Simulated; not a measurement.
The nuclear charge of the fermium ion Fm2+ is varied continuously with 98 electrons held in [Rn] 5f12. Method: non-relativistic Kohn-Sham, PBE, spin-polarised, spherical densities, point nucleus; open shells are filled with parallel spins first (spin-orbit coupling, left out, can overturn this in heavy ions); relativity is left out, which matters for an element this heavy; computed with a radial shooting solver on a logarithmic mesh with Libxc functionals. By the Hellmann-Feynman theorem dE/dZ = E(electron-nucleus)/Z, the electronic potential at the nucleus.

| Z | E (hartree) | E(electron-nucleus)/Z (hartree) | HOMO | e(HOMO) (eV) | <r> HOMO (bohr) |
|---|---|---|---|---|---|
| 99 | -30549.8472 | -732.419 | 5f | -10.785 | 1.104 |
| 99.2 | -30696.5253 | -734.362 | 5f | -13.676 | 1.086 |
| 99.4 | -30843.5916 | -736.301 | 5f | -16.674 | 1.069 |
| 99.6 | -30991.0457 | -738.239 | 5f | -19.772 | 1.053 |
| 99.8 | -31138.8872 | -740.175 | 5f | -22.965 | 1.039 |
| 100 | -31287.1158 | -742.110 | 5f | -26.248 | 1.025 |
| 100.2 | -31435.7311 | -744.043 | 5f | -29.620 | 1.012 |
| 100.4 | -31584.7328 | -745.974 | 5f | -33.075 | 0.9998 |
| 100.6 | -31734.1207 | -747.904 | 5f | -36.613 | 0.9881 |
| 100.8 | -31883.8944 | -749.833 | 5f | -40.230 | 0.9768 |
| 101 | -32034.0539 | -751.761 | 5f | -43.926 | 0.9660 |

The central difference of E at Z = 100 is -742.110 hartree, to compare with the third column; the second derivative is -9.67 hartree.

Time and hardware: 11 timed runs behind this needed 0.29 to 0.31 s of wall time each (median 0.29 s), on one thread (processor not recorded).
